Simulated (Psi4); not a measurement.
# MP2, SCS-MP2 and SOS-MP2 from spin components

System: C₅H₉N, singlet, at a GFN2-xTB geometry. Level: Psi4 with MP2/STO-3G. Sums are taken with unrounded values, so a last digit can differ.

Psi4 was given this input:
```
memory 2 GB

molecule {
0 1
N     2.25375872   -0.56847072    0.34940907
C     1.29372406   -0.34146850   -0.71826413
C    -0.04864543   -0.01283792   -0.16885864
C    -0.57885339    0.13972535    1.04385107
C    -1.95203285    0.47004362    0.52484016
C    -1.33879875    0.29583261   -0.88833716
H     3.17888805   -0.72870157   -0.03366272
H     2.29941620    0.24540124    0.95295967
H     1.58992246    0.46684839   -1.41620060
H     1.22497690   -1.26353274   -1.30909944
H    -0.20129532    0.05311235    2.04531618
H    -2.73067906   -0.24866022    0.77601717
H    -2.30743110    1.47546012    0.74773732
H    -1.75363553   -0.52616269   -1.46935264
H    -1.32883548    1.19775906   -1.49896612
}

set {
  basis sto-3g
  freeze_core true
}

energy('mp2')
print_variables()
```

It gave an SCF energy of -245.933461 Eh, a same-spin correlation energy of -0.043808 Eh and an opposite-spin one of -0.271031 Eh.

**Question.** Work out the MP2, SCS-MP2 (6/5 and 1/3) and SOS-MP2 (1.3 and 0) correlation and total energies.

**Answer.** MP2: -0.271031 + (-0.043808) = -0.314839 Eh, total -246.248300 Eh, as the program printed. SCS-MP2: 1.2 × (-0.271031) + (-0.043808)/3 = -0.339840 Eh, total -246.273301 Eh. SOS-MP2: 1.3 × (-0.271031) = -0.352340 Eh, total -246.285802 Eh. Opposite spins carry 86 % of the MP2 correlation; same-spin pairs are already kept apart by exchange.
